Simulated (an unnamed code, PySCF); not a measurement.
Complex: CH2O (SMILES C=O) (first 4 atoms) with CH6Si (SMILES C[SiH3]); geometry from B3LYP-D3(BJ)/def2-TZVP.
(charge 0, multiplicity 1):
```xyz
12

C      0.172     0.234    -0.280
O     -0.816    -0.035     0.346
H      1.151     0.388     0.211
H      0.153     0.341    -1.381
C     -1.414    -0.521     3.721
Si     0.376    -0.054     3.433
H     -1.488    -1.503     4.193
H     -1.949    -0.552     2.772
H     -1.905     0.203     4.373
H      1.114    -0.009     4.722
H      0.497     1.284     2.804
H      1.064    -1.038     2.561
```

Quantity: the interaction energy.

Monomers are frozen at their geometry in the pair; levels with a basis set take the counterpoise correction.

Frozen-core correlation. CBS(a, b) extrapolates the correlation energy as X⁻³ and adds the Hartree–Fock energy of set b.

The values were computed with the unnamed code; PySCF for the dispersion terms. Each number belongs to the level named beside it.

Costs are ratios of core time to PBE/def2-TZVPPD (roughly 12 s), for whole runs (searches for the state included, and forces where a run took them) on one shared machine, so rough; each difference counts from -113.0 meV (MP2/CBS(aug-cc-pV(D+d)Z, aug-cc-pV(T+d)Z) + ΔCCSD(T)/aug-cc-pV(D+d)Z, a level with limits of its own).

| level | basis functions | cost |
|---|---|---|
| PBE/def2-TZVPPD | 298 | ×1 |
| PBE-D3(BJ)/def2-TZVPPD | 298 | ×1 |
| revPBE/def2-TZVPPD | 298 | ×1 |
| MP2/aug-cc-pV(T+d)Z | 377 | ×1 |
| B3LYP/def2-TZVPPD | 298 | ×1 |
| PBE0-D3(BJ)/def2-TZVPPD | 298 | ×1 |
| BHLYP/def2-TZVPPD | 298 | ×1 |
| BHLYP-D3(BJ)/def2-TZVPPD | 298 | ×1 |
| B2PLYP/def2-TZVPPD | 298 | ×3 |
| B2PLYP-D3(BJ)/def2-TZVPPD | 298 | ×3 |
| B97M-V/def2-TZVPPD | 298 | ×3 |
| CCSD(T)/aug-cc-pV(D+d)Z | 173 | ×9 |

Each difference (meV): PBE/def2-TZVPPD 56.0; PBE-D3(BJ)/def2-TZVPPD -0.1; revPBE/def2-TZVPPD 131.4; MP2/aug-cc-pV(T+d)Z 5.1; B3LYP/def2-TZVPPD 90.3; PBE0-D3(BJ)/def2-TZVPPD 0.5; BHLYP/def2-TZVPPD 60.7; BHLYP-D3(BJ)/def2-TZVPPD -10.2; B2PLYP/def2-TZVPPD 54.5; B2PLYP-D3(BJ)/def2-TZVPPD 8.8; B97M-V/def2-TZVPPD -5.6; CCSD(T)/aug-cc-pV(D+d)Z 17.4.
